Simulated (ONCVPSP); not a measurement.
## LDA (Perdew-Zunger) ONCV dataset for Sm, scalar-relativistic all-electron reference.

samarium (Sm), optimised norm-conserving Vanderbilt (ONCV), made with ONCVPSP 4.0.1 (LDA (Perdew-Zunger), scalar-relativistic). Core [Kr] 4d10 4f6, reference 5s2 5p6 6s2. Waves: 5s+6s: rc 2.75 bohr, ncon 4, nbas 7, qcut 4.4 1/bohr, 2 projectors; 5p: rc 1.90 bohr, ncon 4, nbas 8, qcut 3.5 1/bohr, 1 projector; d scattering state at 0.12 Ha: rc 2.55 bohr, ncon 4, nbas 8, qcut 4.2 1/bohr, 2 projectors, debl 3 Ha; f scattering state at 0.42 Ha: rc 2.60 bohr, ncon 3, nbas 6, qcut 4.2 1/bohr, 2 projectors, debl 1.9 Ha. Local part: polynomial inside 1.50 bohr (lpopt 4, dvloc0 3 Ha). Core correction: none.

In the d channel the program set the typed energies aside and used 0.050, 3.050 Ha.

All-electron outer shells of the reference configuration (LDA (Perdew-Zunger), scalar-relativistic, ld1.x):

```csv
shell,level (eV),outermost node (bohr),outermost maximum (bohr)
5p,-23.32,0.74,1.43
6s,-3.73,1.70,3.62
4f,-2.66,–,0.61
```

**Question.** Estimate the cutoffs (Ha) at which the residual kinetic energy of the hardest occupied pseudo-wave falls to 1 and 0.1 mHa per electron.

**Answer.** 18 Ha and 54 Ha. The cutoffs count occupied waves only; projector 2 of the f channel, the hardest unoccupied one, needs 70 Ha at the loose tolerance.

**Question.** Does the potential have ghost states?

**Answer.** Ghosts flagged at negative energy: f at -59.1 eV; GHOST(+) flagged for f at 295.7 eV, f at 546.5 eV. A true bound ghost makes a file unfit for plane-wave use.

**Question.** Which valence shell sets the plane-wave cutoff?

**Answer.** 5p: 18 Ha for 1 mHa per electron, against 4 Ha for 6s.

Tests left out (the all-electron energies of this program are off by 10 to 40 meV for near-neutral 4f atoms).

Timing: the ONCVPSP run behind this needed 5 s on one thread (processor not recorded).
